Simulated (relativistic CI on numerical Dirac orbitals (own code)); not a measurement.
# Forbidden lines of Db XIV

Method of calculation: Dirac-Coulomb-Breit CI, separate exchange-only KLI orbitals for each configuration, QED by a radiative potential, unscaled Slater integrals (own radial code, finite nucleus).

Configurations in the expansion (outside the closed core [Xe] 4f14 5d10 6p6): 5f6 6s2, 5f8, 5f7 6s, 5f5 6s2 7s, 5f4 6s2 7s2, 5f5 6s2 8s, 5f6 7s2. Levels of other configurations are missing.

```tsv
λ vac (Å)	Lower	Upper	Type	A (s⁻¹)	E lower (cm⁻¹)	E upper (cm⁻¹)
1866.1	5f6 6s2 7F_2 [3]	5f6 6s2 5G_2 [23]	M1	2.78e+02	32506.8	86095.7
2018.1	5f6 6s2 7F_3 [4]	5f6 6s2 5D_3 [25]	M1	1.61e+02	41251.8	90803.0
2180.3	5f6 6s2 5D_1 [2]	5f6 6s2 3F_2 [11]	M1	8.25e+02	19116.7	64982.6
2230.0	5f6 6s2 7F_3 [4]	5f6 6s2 5G_2 [23]	M1	5.60e+02	41251.8	86095.7
2230.5	5f6 6s2 7F_4 [6]	5f6 6s2 5I_5 [27]	M1	1.56e+02	47477.0	92309.5
2308.1	5f6 6s2 7F_4 [6]	5f6 6s2 5D_3 [25]	M1	1.03e+03	47477.0	90803.0
2379.4	5f6 6s2 7F_5 [8]	5f6 6s2 5K_6 [29]	M1	3.20e+02	50887.5	92914.2
2689.0	5f6 6s2 5G_6 [5]	5f6 6s2 5H_5 [17]	M1	4.12e+02	45681.6	82869.7
2760.9	5f6 6s2 7F_2 [3]	5f6 6s2 3G_3 [12]	M1	4.43e+02	32506.8	68726.5
2837.4	5f6 6s2 7F_3 [4]	5f6 6s2 5D_2 [16]	M1	5.35e+02	41251.8	76495.1
3093.8	5f6 6s2 7F_2 [3]	5f6 6s2 7F_1 [10]	M1	1.07e+03	32506.8	64829.7
3112.3	5f6 6s2 7F_3 [4]	5f6 6s2 3H_4 [13]	M1	2.23e+02	41251.8	73382.2
3304.7	5f6 6s2 5D_1 [2]	5f6 6s2 7F_0 [7]	M1	1.85e+03	19116.7	49376.7
3484.8	5f6 6s2 5G_6 [5]	5f6 6s2 5L_7 [15]	M1	3.35e+02	45681.6	74377.6
3639.7	5f6 6s2 7F_3 [4]	5f6 6s2 3G_3 [12]	M1	2.36e+02	41251.8	68726.5
3860.2	5f6 6s2 7F_4 [6]	5f6 6s2 3H_4 [13]	M1	3.02e+02	47477.0	73382.2
4346.9	5f6 6s2 7F_5 [8]	5f6 6s2 7F_5 [14]	M1	3.51e+02	50887.5	73892.5
4714.5	5f6 6s2 7F_6 [9]	5f6 6s2 5L_6 [21]	M1	4.40e+02	62409.9	83621.1
5231.0	5f6 6s2 5D_0 [1]	5f6 6s2 5D_1 [2]	M1	3.50e+02	0.0	19116.7
5977.9	5f6 6s2 5G_6 [5]	5f6 6s2 7F_6 [9]	M1	2.71e+02	45681.6	62409.9
```

Terms are leading LS components. Brackets give the number of a level in order of energy, since labels repeat. The list gives strong lines, with weight on those to low levels, among the lowest 200 of 2438 levels, so that lines to higher ones, which can be the strongest, are missing. Levels whose partners in the same complex of configurations lie outside the list can be far off, and so can their lines. Rates are taken at the computed energies, electric ones in the length gauge.

At this charge energies of transitions that change n are usually good to better than 1 %, and those within a shell (Δn = 0) to a few per cent. Terms inside the open d or f shell come out 10 to 20 % too wide with unscaled integrals. Levels and lines within the n = 5 or 6 shells can be off by up to 10 % or somewhat more, and those that change n by about 2 %, since core polarisation is missing.

LS names give the leading component of a level, which can be under half, so a name can repeat, a term be missing and a line seem to break the LS rules.

Time and hardware: the calculation behind this needed 1.8 s of wall time on one thread (processor not recorded).
